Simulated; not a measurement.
Fr XX, 68 electrons, occupied as [Xe] 4f14. Method: scalar-relativistic Kohn-Sham, PBE, spin-polarised, spherical densities, finite nucleus; Fermi nuclear charge, rms radius 5.6951 fm; computed with a radial shooting solver on a logarithmic mesh with Libxc functionals.

Unscreened Slater integrals over Kohn-Sham orbitals (hartree). They are taken over the spin-up orbitals.

integral     value
F0(5p,5p)   1.1496
F2(5p,5p)  0.62408
F0(5p,5s)   1.1987
G1(5p,5s)  0.80655
F0(5p,4f)   1.4028
F2(5p,4f)  0.45799
G2(5p,4f)  0.14897
G4(5p,4f)  0.13608
F0(5p,4d)   1.4044
F2(5p,4d)  0.45993
G1(5p,4d)  0.12925
G3(5p,4d)  0.13113
F0(5s,5s)   1.2581
F0(5s,4f)   1.5083
G3(5s,4f)  0.18385
F0(5s,4d)   1.5104
G2(5s,4d)  0.17364
F0(4f,4f)   2.3345
F2(4f,4f)   1.1980
F4(4f,4f)  0.77201
F6(4f,4f)  0.56164
F0(4f,4d)   2.3096
F2(4f,4d)   1.1502
F4(4f,4d)  0.74574
G1(4f,4d)   1.2753
G3(4f,4d)  0.84277
G5(4f,4d)  0.60818
F0(4d,4d)   2.3147
F2(4d,4d)   1.1808
F4(4d,4d)  0.79642

The calculation behind this took 0.28 s of wall time on one thread (processor not recorded).
